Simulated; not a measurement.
A set of 12 reactions (group exchange), with CCSD(T)/CBS values in kJ/mol:

| reaction | ΔE |
| --- | --- |
| `FC[SiH2][SiH2]F` + `CC[SiH3]` → `F[SiH2]CC[SiH3]` + `FC[SiH3]` | -4.0 |
| `CS[Si](F)(F)Cl` + `CC` → `CC[Si](F)(F)Cl` + CH₃SH | 51.5 |
| `CB/C(F)=C\O` + `O[SiH2][SiH3]` → `CB[SiH](O)[SiH3]` + `O/C=C\F` | 43.6 |
| `[NH2][GeH2][CH2]F` + `O=CC(O)F` → `[NH2][GeH2][CH]=O` + `OC(F)CF` | 2.9 |
| `OC(O)=NP` + `C[SiH3]` → `C[SiH2]P` + `N=C(O)O` | -35.2 |
| `B[SiH2]C#N` + `C#CC(=C)C` → `C#C[SiH2]C#N` + `BC(=C)C` | -78.2 |
| `NCCCF` + `C#C` → `C#CCCF` + CH₃NH₂ | -9.3 |
| `[CH3][Sb]([OH])[GaH2]` + `CC[SiH3]` → `[SiH3]C[CH2][GaH2]` + `[CH3][SbH][OH]` | 60.2 |
| `CCC#CCC` + `CCSC` → `CCCCSC` + `C#CCC` | 15.7 |
| `[SiH3]/N=[CH]\[GeH3]` + `NCS` → `N[CH2][GeH3]` + `[SiH3]/N=C\S` | -38.4 |
| `B/C=C/[SiH3]` + `B[SiH2]F` → `BB[SiH2]F` + `C=C[SiH3]` | 5.4 |
| `C=C[O][SnH3]` + `CN[SiH2]Cl` → `C=CCN[SiH2]Cl` + `[OH][SnH3]` | -26.2 |

Calculated with an electronic-structure code (gas phase, PBE0-D4/def2-TZVP geometries, no zero-point term in ΔE). CBS: MP2 limit from def2 TZ/QZ plus the TZ coupled-cluster correction, frozen cores. This one scheme is used for every species. Double bonds are as drawn, so ΔE can hold a change between cis and trans. Functionals use def2-TZVPP. B3LYP here is the variant with VWN-RPA as its local correlation; programs differ in this. def2 core potentials past Kr. For Ga, Ge, Sb, Sn outer-core shells are correlated without core-valence functions, which leaves a few kJ/mol of doubt a bond. Scalar relativity is left out up to krypton. Each species was taken in one conformer, which may not be the lowest.

Question: Give the mean, mean absolute and largest difference (level minus CCSD(T)/CBS, kJ/mol) for: r2SCAN-D4, PBE0-D4, B3LYP-D4, ωB97X-V, ωB97M-V, PBE, HF/def2-TZVPP, MP2/def2-TZVPP, SCS-MP2/def2-TZVPP, CCSD(T)/def2-TZVPP, HF/def2-QZVPP, HF/CBS(def2), MP2/CBS(def2), CCSD/CBS(def2). (Estimate.)

Answer: The calculation gave: 
| level | mean | mean absolute | largest |
| --- | --- | --- | --- |
| r2SCAN-D4 | 1.0 | 6.3 | -13.6 |
| PBE0-D4 | 1.4 | 6.2 | 13.5 |
| B3LYP-D4 | 2.5 | 5.7 | 12.2 |
| ωB97X-V | 1.4 | 3.1 | 6.6 |
| ωB97M-V | 0.4 | 2.6 | 6.6 |
| PBE | 2.5 | 9.1 | 16.5 |
| HF/def2-TZVPP | 4.9 | 7.6 | 20.8 |
| MP2/def2-TZVPP | -0.1 | 3.9 | 6.9 |
| SCS-MP2/def2-TZVPP | 0.9 | 3.4 | 8.7 |
| CCSD(T)/def2-TZVPP | -0.1 | 1.1 | -3.2 |
| HF/def2-QZVPP | 4.9 | 7.9 | 20.2 |
| HF/CBS(def2) | 4.9 | 7.9 | 20.1 |
| MP2/CBS(def2) | 0.0 | 3.8 | -5.9 |
| CCSD/CBS(def2) | 0.0 | 0.9 | 2.2 |

The largest T1 diagnostic in the set is 0.015, for `[SiH3]/N=C\S` (customary mark 0.02).

CCSD(T)/CBS is a level of theory with its own doubt, and the functionals carry their triple-zeta basis error, so these figures describe this set and don't rank the functionals.

Wall times of runs on species here (4 to 18 atoms): PBE0-D4/def2-TZVPP single point (47 runs), 0.35 to 17 s each on 2 to 4 threads, plus one NVIDIA H100 GPU for 3 of the runs; wB97X-V/def2-TZVPP single point (47 runs), 0.85 to 18 s each on 2 to 4 threads, plus one NVIDIA H100 GPU for 3 of the runs; PBE0-D4/def2-TZVP relaxation (47 runs), 2.4 s to 2 min each on 2 to 4 threads, plus one NVIDIA H100 GPU for 3 of the runs; PBE0-D4/def2-TZVP vibrational analysis (41 runs), 6 s to 4.1 min each on 2 to 4 threads, plus one NVIDIA H100 GPU for one of the runs. They ran on various AMD EPYC, Arm Neoverse and Intel Xeon processors (where recorded). Some hosts and some GPUs were shared, so the times are rough. The program was a development build.
